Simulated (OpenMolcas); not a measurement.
W³⁺.

| Property | Result |
| --- | --- |
| Program | OpenMolcas |
| Basis | ANO-R3 [9s7p6d4f3g2h] |
| Scalar Hamiltonian | X2C, finite nucleus |
| Active space | 3 electrons in 5 orbitals (5d) |
| State averaging | 2S+1 = 4 even, 10 roots; 2S+1 = 2 even, 40 roots (35 in the spin-orbit step) |
| Spin-orbit coupling | RASSI with atomic mean-field integrals over the reference wave functions, term energies averaged over their components |

Two sets of levels on these reference wave functions, in cm⁻¹ above 5d³ ⁴F_3/2: one from CASSCF and one from SS-CASPT2, IPEA 0.25 Eh, imaginary shift 0.1 Eh (closed shells correlated: 5s 5p).

```csv
Level,Set 1,Set 2
5d³ ⁴F_3/2,0.0,0.0
5d³ ⁴F_5/2,3520,3270
5d³ ⁴F_7/2,6790,6630
5d³ ⁴F_9/2 [70 %],9260,9560
5d³ ⁴P_1/2 [70 %],12720,14700
5d³ ²G_7/2,15400,17790
5d³ ²H_9/2 [55 %],16110,18380
5d³ ⁴P_5/2,18130,19740
5d³ ²P_1/2 [70 %],20390,23460
5d³ ²H_11/2,21980,24970
5d³ ²G_9/2 [52 %],24330,26900
5d³ ²D_5/2,24140,27710
5d³ ²P_3/2 [57 %],27600,31020
5d³ ²F_7/2,29680,34790
```

**Question.** Which set is which?

**Answer.** Set 1 is SS-CASPT2. Its levels of the other terms of 5d³ lie at 0.85 to 0.92 of the other set's values, as expected, since terms of lower spin or lower L gain more correlation energy than the Hund ground term. Against 11 measured levels (the list in J. Phys. B 45, 035001 (2012)) the mean absolute deviation is 860 cm-1 with it and 3100 cm-1 with CASSCF; the largest miss of SS-CASPT2 among them is 2400 cm-1.

The pairing of one computed level and its measured partner. Energies are in cm⁻¹, with the miss, computed minus measured, in parentheses; the term weight is the lowest over the columns.

```csv
Level,Measured,CASSCF,SS-CASPT2,Term weight %,Paired by,Pair
5d³ ²F_7/2,28412,34788 (+6376),29680 (+1268),97,name,firm
```

"Name" means that the configuration has one term of that name, and list and calculation one level of it with that J. This measured value was read from a digital text, not a scan. The pairing is firm, so the calculation misses by this amount.

Term energies are means over components that CASPT2 splits; among the terms shown or strongly mixed into the levels shown the widest spread is 1300 cm-1 (5d³ ²H, SS-CASPT2). Some high roots are left out of the spin-orbit mixing, which shifts the levels that they would mix with. Without dynamic correlation the higher terms of the ground configuration tend to stand too high (concerns CASSCF). The CASPT2 spread within a term exceeds the gap to the next term for 5d³ ²P and 5d³ ²H, 5d³ ²H and 5d³ ²D, so the order of their levels is uncertain (concerns SS-CASPT2). Measured partners are found by configuration, term and J, whatever the size of the miss. A level has none where the measured list used here lacks it or the names do not pair, as when under 55 % of the level is one term. A level without a partner can miss by more than the paired ones, and the real levels can be mixed otherwise than the computed ones. Levels of configurations outside the active space are missing. The table leaves out levels that lie high or whose names do not pair safely across all columns.

The term weight is that of the spin-free term in the level, not the purity of its configuration. A share in square brackets marks a mixed level and gives the weight of the term that names it, the lowest over the columns.

Of two timed runs behind this, the shorter took 20 s of wall time and the longer 45 s, on one thread (processor not recorded). Launch command: `OMP_NUM_THREADS=1 MOLCAS_MEM=2252 MOLCAS_PROJECT=a pymolcas a.inp > a.log`.
